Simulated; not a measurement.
The numbers below are computed, except where a source is named.
The flerovium ion Fl3+, configuration [Rn] 5f14 6d10 7s1 (not the ground configuration).

Code: a radial shooting solver on a logarithmic mesh with Libxc functionals. Model: Dirac Kohn-Sham, PBE, spin-unpolarised, spherical densities, finite nucleus; Fermi nuclear charge, rms radius 6.1 fm (estimated from 0.836 A^(1/3) + 0.57 fm).

Energy parts (hartree):
part                        energy
total                  -49743.9964
kinetic                 72513.8254
electron-nucleus      -139028.2766
Hartree                 17499.1740
exchange-correlation     -728.7192

Orbitals (lengths in bohr, moments of r in powers of bohr; r(90%) holds 90 % of the orbital's charge):
| orbital | occ. | eigenvalue (hartree) | <1/r> | <r^2> | r(90%) | <r^4> |
|---|---|---|---|---|---|---|
| 1s1/2 | 2 | -7384.709 | 194.8 | 0.0001322 | 0.0182 | 5.567e-08 |
| 2s1/2 | 2 | -1514.520 | 52.58 | 0.001869 | 0.0631 | 6.574e-06 |
| 2p1/2 | 2 | -1479.566 | 53.63 | 0.001187 | 0.0528 | 3.359e-06 |
| 2p3/2 | 4 | -1038.084 | 29.37 | 0.002335 | 0.0713 | 0.00001081 |
| 3s1/2 | 2 | -408.2268 | 18.30 | 0.01242 | 0.154 | 0.0002384 |
| 3p1/2 | 2 | -390.2871 | 18.45 | 0.01077 | 0.146 | 0.0001901 |
| 3p3/2 | 4 | -283.2319 | 12.00 | 0.01675 | 0.180 | 0.0004403 |
| 3d3/2 | 4 | -254.3264 | 11.90 | 0.01222 | 0.159 | 0.0002636 |
| 3d5/2 | 6 | -236.4721 | 10.98 | 0.01373 | 0.167 | 0.0003246 |
| 4s1/2 | 2 | -118.3731 | 7.752 | 0.05586 | 0.319 | 0.004468 |
| 4p1/2 | 2 | -109.3994 | 7.708 | 0.05390 | 0.316 | 0.004262 |
| 4p3/2 | 4 | -78.72556 | 5.523 | 0.07780 | 0.377 | 0.008739 |
| 4d3/2 | 4 | -64.61097 | 5.355 | 0.07358 | 0.373 | 0.008216 |
| 4d5/2 | 6 | -59.75829 | 5.027 | 0.08029 | 0.389 | 0.009728 |
| 4f5/2 | 6 | -41.26173 | 4.816 | 0.06831 | 0.370 | 0.007841 |
| 4f7/2 | 8 | -39.82581 | 4.694 | 0.07123 | 0.377 | 0.008479 |
| 5s1/2 | 2 | -32.01396 | 3.580 | 0.2148 | 0.616 | 0.06395 |
| 5p1/2 | 2 | -27.93651 | 3.488 | 0.2215 | 0.629 | 0.06902 |
| 5p3/2 | 4 | -19.04841 | 2.643 | 0.3155 | 0.750 | 0.1398 |
| 5d3/2 | 4 | -13.06864 | 2.442 | 0.3531 | 0.803 | 0.1817 |
| 5d5/2 | 6 | -11.82615 | 2.306 | 0.3856 | 0.840 | 0.2168 |
| 5f5/2 | 6 | -4.73453 | 1.949 | 0.5149 | 0.999 | 0.4342 |
| 5f7/2 | 8 | -4.46357 | 1.898 | 0.5396 | 1.02 | 0.4784 |
| 6s1/2 | 2 | -6.92175 | 1.605 | 0.8746 | 1.24 | 1.067 |
| 6p1/2 | 2 | -5.41034 | 1.497 | 0.9875 | 1.33 | 1.386 |
| 6p3/2 | 4 | -3.47840 | 1.134 | 1.514 | 1.65 | 3.296 |
| 6d3/2 | 4 | -1.72153 | 0.8938 | 2.386 | 2.13 | 8.875 |
| 6d5/2 | 6 | -1.55466 | 0.8341 | 2.701 | 2.27 | 11.42 |
| 7s1/2 | 1 | -1.49764 | 0.6386 | 4.605 | 2.89 | 30.27 |

The highest occupied level is 7s1/2 at -40.753 eV. The density falls to 0.001 e/bohr^3 at r = 3.51 bohr.

The run behind this took 0.16 s on one thread (processor not recorded).
